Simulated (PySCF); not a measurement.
Cu(acnac)(C3H6), C₈H₁₄CuNO (singlet state).
Geometry (PBE0-D3(BJ)/def2-SVP, Å), atoms numbered from 1 in this order:
```
atom  x, y, z in Å
Cu1   -0.265   -1.026   -0.305
O2     1.555   -0.454   -0.652
C3     1.926    0.754   -0.551
C4     3.383    1.000   -0.854
C5     1.122    1.844   -0.192
C6    -0.260    1.805    0.112
C7    -0.925    3.125    0.412
N8    -0.987    0.710    0.117
H9     3.678    2.051   -0.739
H10    3.999    0.373   -0.191
H11    3.596    0.674   -1.884
H12    1.602    2.823   -0.151
H13   -0.275    3.771    1.018
H14   -1.877    2.984    0.947
H15   -1.136    3.660   -0.528
H16   -1.957    0.893    0.355
C17   -0.388   -3.010   -0.551
C18   -1.619   -2.508   -0.150
C19   -2.147   -2.606    1.252
H20    0.288   -3.482    0.170
H21   -0.171   -3.198   -1.607
H22   -2.368   -2.298   -0.925
H23   -2.698   -1.700    1.546
H24   -2.848   -3.454    1.341
H25   -1.338   -2.764    1.980
```

The closed-shell ground state was solved at several levels (PySCF, density fitting, gas phase, non-relativistic).

```tsv
level	basis functions	HOMO (eV)	LUMO (eV)	gap (eV)	dipole (D)
PBE/pcSseg-1 (pcSseg-2 on Cu)	313	-4.72	-1.31	3.41	2.28
CAM-B3LYP/def2-SVPD	349	-6.99	0.58	7.57	2.42
PBE0/pcSseg-1 (pcSseg-2 on Cu)	313	-5.71	-0.36	5.35	2.39
```

(1) Estimate the row for B3LYP/pcSseg-1 (pcSseg-2 on Cu), a basis of 313 functions; the other rows only guide the guess.

(2) Over all these levels, which gives the widest orbital gap and which the narrowest?

(3) In the pcSseg-1 (pcSseg-2 on Cu) basis, how does the gap go with the fixed share of exact exchange?

(4) How far do the dipole and the HOMO energy spread over the levels?

## Answers

(1) HOMO -5.51 eV, LUMO -0.56 eV, gap 4.95 eV, dipole 2.38 D.

(2) CAM-B3LYP/def2-SVPD (range-separated hybrid) has the widest, 7.57 eV, and PBE/pcSseg-1 (pcSseg-2 on Cu) (GGA) the narrowest, 3.41 eV. Functional and basis both differ between the two, so the spread mixes both effects.

(3) PBE (0 %) 3.41 eV; B3LYP (20 %) 4.95 eV; PBE0 (25 %) 5.35 eV. Each rise in the share widens the gap here.

(4) The dipole runs from 2.28 to 2.42 D (mean 2.37 D) and the HOMO from -6.99 to -4.72 eV.

Wall time of the runs with 25 atoms in the input: B3LYP/pcSseg-1 Cu:pcSseg-2 NMR shielding, 60 s; PBE0/pcSseg-1 Cu:pcSseg-2 NMR shielding, 85 s; PBE/pcSseg-1 Cu:pcSseg-2 NMR shielding, 86 s; TDDFT CAM-B3LYP/def2-SVPD, 2.7 min. They ran on 2 threads of Intel Xeon Platinum 8488C. Each time covers all that its run computed. The hosts were shared, so the times are rough.
